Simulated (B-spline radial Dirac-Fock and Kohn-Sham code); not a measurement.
# What relativity does to the binding energies of Pu³⁸⁺

System: plutonium as Pu³⁸⁺, configuration [Kr] 4d10 4f10.

Both columns are ΔSCF binding energies of the configuration average from a B-spline atomic structure program: non-relativistic Hartree-Fock with a point nucleus, and Dirac-Fock with a finite nucleus and the Coulomb interaction alone, averaged over the two j levels with weights 2j+1.

```tsv
shell	Hartree-Fock (eV)	Dirac-Fock (eV)	shift (eV)	shift (%)
1s	107046.8	124002.3	+16955.54	+15.84
2s	19917.0	24633.8	+4716.73	+23.68
2p	19303.7	20949.0	+1645.23	+8.52
3s	6099.2	7341.0	+1241.76	+20.36
3p	5800.6	6291.9	+491.38	+8.47
3d	5250.8	5243.0	-7.80	-0.15
4s	2482.6	2858.3	+375.61	+15.13
4p	2341.5	2494.9	+153.35	+6.55
4d	2081.6	2091.0	+9.41	+0.45
4f	1737.4	1713.3	-24.07	-1.39
```

Relativity binds 1s, 2s, 2p, 3s, 3p, 4s, 4p, 4d more strongly, among those listed most of all 2s in relative terms, and 3d, 4f more weakly, because the contracted s and p shells screen the nucleus better.

Values without a named source are computed, but for edge energies of neutral atoms, which are taken from tables.
